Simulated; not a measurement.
Cr(C6H5SMe)(CO)3 (C₁₀H₈CrO₃S), relaxed as a triplet with UKS PBE-D4/def2-SVP, starting from the PBE-D4/def2-SVP geometry of the neutral singlet. Force threshold 0.03 eV/Å.

At PBE-D4/def2-SVP a singlet of charge 0 lies 1.99 eV below the triplet, each at its own geometry.

Start:

```xyz
23

Cr   -0.6657   -0.0548   -0.8092
C     1.1748   -0.2281    0.4706
S     2.4181    0.9354    0.9460
C     1.5784    1.9525    2.1936
C     1.3855   -0.9041   -0.7738
C     0.4585   -1.8905   -1.2096
C    -0.6728   -2.2347   -0.4188
C    -0.9031   -1.5183    0.7877
C     0.0180   -0.5344    1.2504
H     2.2991    2.7526    2.4484
H     1.3469    1.3819    3.1142
H     0.6648    2.4159    1.7734
H     2.2383   -0.6248   -1.4072
H     0.6116   -2.3753   -2.1846
H    -1.3989   -2.9772   -0.7747
H    -1.8099   -1.7184    1.3767
H    -0.1906    0.0039    2.1825
C    -2.4177    0.3748   -0.5198
O    -3.5402    0.6396   -0.3264
C    -1.0190   -0.0112   -2.6029
O    -1.2420    0.0057   -3.7500
C    -0.2923    1.7336   -0.8764
O    -0.0418    2.8759   -0.8901
```

| step | energy (eV) | largest force component (eV/Å) | SCF passes |
| --- | --- | --- | --- |
| 1 | -55849.6596 | 1.423 | 126 |
| 2 | -55849.9717 | 1.607 | 57 |
| 3 | -55850.2480 | 1.250 | 45 |
| 4 | -55850.3674 | 0.931 | 35 |
| 5 | -55850.4710 | 0.581 | 40 |
| 6 | -55850.4973 | 0.399 | 32 |
| 7 | -55850.5070 | 0.207 | 32 |
| 8 | -55850.5194 | 0.284 | 36 |
| 9 | -55850.5390 | 0.561 | 36 |
| 10 | -55850.5747 | 1.007 | 36 |
| 11 | -55850.6534 | 0.840 | 32 |
| 12 | -55850.7388 | 0.546 | 38 |
| 13 | -55850.7747 | 0.459 | 32 |
| 14 | -55850.7976 | 0.254 | 33 |
| 15 | -55850.8112 | 0.174 | 31 |
| 16 | -55850.8179 | 0.116 | 31 |
| 17 | -55850.8226 | 0.232 | 32 |
| 18 | -55850.8257 | 0.084 | 31 |
| 19 | -55850.8273 | 0.051 | 31 |
| 20 | -55850.8283 | 0.071 | 31 |
| 21 | -55850.8287 | 0.047 | 31 |
| 22 | -55850.8291 | 0.020 | 31 |
| 23 | -55850.8292 | 0.017 | 29 |

Force components are those of the run's own axes.

End:

```xyz
23

Cr   -0.9970   -0.2068   -1.2143
C     1.1925   -0.1090    0.5427
S     2.5423    0.9538    0.8744
C     2.0484    1.7758    2.4153
C     1.1784   -0.7135   -0.7825
C     0.3554   -1.8591   -1.0447
C    -0.7525   -2.0940   -0.1856
C    -0.9620   -1.1898    0.9012
C     0.1015   -0.3390    1.3764
H     2.8534    2.5006    2.6404
H     1.9677    1.0568    3.2546
H     1.0939    2.3229    2.2811
H     1.9827   -0.4568   -1.4868
H     0.5572   -2.5075   -1.9095
H    -1.4580   -2.9155   -0.3768
H    -1.8667   -1.2962    1.5162
H    -0.0078    0.1631    2.3465
C    -2.8443   -0.0333   -1.1608
O    -4.0010    0.0931   -1.0608
C    -0.7392    0.0895   -3.0340
O    -0.5259    0.3028   -4.1610
C    -0.8854    1.6530   -0.9309
O    -0.8335    2.8094   -0.8011
```

Bonds lost: Cr1–C2, Cr1–C9 (atoms count from 1).

The force fell under the threshold at step 22, but the optimiser went on. No frequencies were taken in this run, so the end may be a saddle point.

Run time 57 s (2 threads of AMD EPYC 7R13 on a shared host and a share (18 GiB) of an NVIDIA H100 80GB HBM3).
